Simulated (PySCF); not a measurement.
A PySCF script (with the pyscf-properties extension) for the NMR shieldings of SMILES CC(C)[SiH2][GeH2][GeH2][NH2], C3H15Ge2NSi, on a GFN2-xTB geometry:

```python
import basis_set_exchange as bse
import numpy as np
from pyscf import gto, dft
from pyscf.prop import nmr

atoms = """
C    -1.272194   -0.952680   -1.277357
C    -1.999013   -0.580297    0.010522
C    -2.819998    0.687743   -0.196548
Si   -0.745881   -0.358053    1.437790
Ge    0.921536    1.156753    0.756802
Ge    2.684954    0.409491   -0.674400
N     3.642823   -0.857883    0.222013
H    -0.682019   -1.857887   -1.145707
H    -0.600739   -0.145719   -1.580580
H    -1.979183   -1.121862   -2.089246
H    -2.687110   -1.393794    0.261989
H    -2.166293    1.528119   -0.432755
H    -3.522628    0.565433   -1.020240
H    -3.385421    0.935409    0.699165
H    -1.448858    0.128647    2.631972
H    -0.144035   -1.658514    1.759313
H     1.607629    1.777838    1.962636
H     0.362652    2.420030    0.128680
H     3.589224    1.517313   -1.225926
H     2.249759   -0.333354   -1.920965
H     4.441062   -1.243998   -0.262412
H     3.943325   -0.603351    1.152837
"""
names = dict.fromkeys(["C", "Si", "Ge", "N", "H"], "pcSseg-1")
basis = {el: gto.basis.parse(bse.get_basis(n, elements=[el], fmt="nwchem")) for el, n in names.items()}
mol = gto.M(atom=atoms, basis=basis, charge=0, verbose=0)
mf = dft.RKS(mol, xc="PBE0")
mf.grids.level = 2
mf.grids.alignment = dft.numint.BLKSIZE   # the property module wants whole blocks of grid points
mf.conv_tol = 1e-9
mf.kernel()

calc = nmr.RKS(mf)   # GIAO
C = mf.mo_coeff
Co = C[:, mf.mo_occ > 0]
resp = mf.gen_response(singlet=True, hermi=2)
def vind(x):   # induced exchange potential for any number of trial vectors
    d = np.einsum("pi,xij,qj->xpq", C, 2 * x.reshape(-1, C.shape[1], Co.shape[1]), Co, optimize=True)
    return np.einsum("xpq,pi,qj->xij", resp(d - d.transpose(0, 2, 1)), C, Co, optimize=True).ravel()
mo1, _ = nmr.rhf.solve_mo1(calc, with_cphf=vind)
sigma = calc.kernel(mo1)
for i, s in enumerate(sigma):   # ppm
    w = np.linalg.eigvalsh((s + s.T) / 2)
    print("%2d %-2s iso %8.1f  s11 %8.1f  s22 %8.1f  s33 %8.1f" % (i, mol.atom_pure_symbol(i), w.mean(), *w))
```

Problem. What are the results?

Solution. 
```
 0 C  iso    162.8  s11    151.7  s22    154.5  s33    182.3
 1 C  iso    171.8  s11    166.6  s22    172.7  s33    176.2
 2 C  iso    164.9  s11    149.5  s22    158.2  s33    186.9
 3 Si iso    400.9  s11    355.3  s22    384.4  s33    463.1
 4 Ge iso   1741.5  s11   1707.6  s22   1733.4  s33   1783.4
 5 Ge iso   1438.3  s11   1322.3  s22   1385.9  s33   1606.6
 6 N  iso    272.5  s11    231.8  s22    262.3  s33    323.4
 7 H  iso     30.3  s11     26.1  s22     28.4  s33     36.3
 8 H  iso     30.8  s11     25.4  s22     31.5  s33     35.6
 9 H  iso     30.4  s11     25.5  s22     27.8  s33     37.9
10 H  iso     30.3  s11     26.3  s22     27.2  s33     37.5
11 H  iso     30.7  s11     25.3  s22     32.2  s33     34.5
12 H  iso     30.5  s11     26.0  s22     27.4  s33     38.1
13 H  iso     30.5  s11     25.6  s22     27.8  s33     37.9
14 H  iso     27.6  s11     23.1  s22     25.6  s33     33.9
15 H  iso     27.4  s11     23.4  s22     25.9  s33     32.9
16 H  iso     28.6  s11     21.1  s22     23.4  s33     41.3
17 H  iso     28.5  s11     21.2  s22     23.8  s33     40.4
18 H  iso     26.2  s11     18.6  s22     21.5  s33     38.6
19 H  iso     27.0  s11     20.8  s22     22.7  s33     37.4
20 H  iso     32.1  s11     22.6  s22     27.1  s33     46.6
21 H  iso     32.3  s11     23.1  s22     30.0  s33     43.7
```

These numbers come from an equivalent density-fitted implementation of the same equations, which agrees with the script to about 0.01 ppm for H and up to a few tenths of a ppm for heavy atoms, so last digits may differ.

Relativistic effects, spin–orbit coupling among them, are left out; they matter for Ge and for the light atoms bonded to it.

Size and cost of the density-fitted run: 249 basis functions, 2.7 min wall time on 1 thread of an Arm Neoverse N1, shared host; peak memory 1.2 GiB.
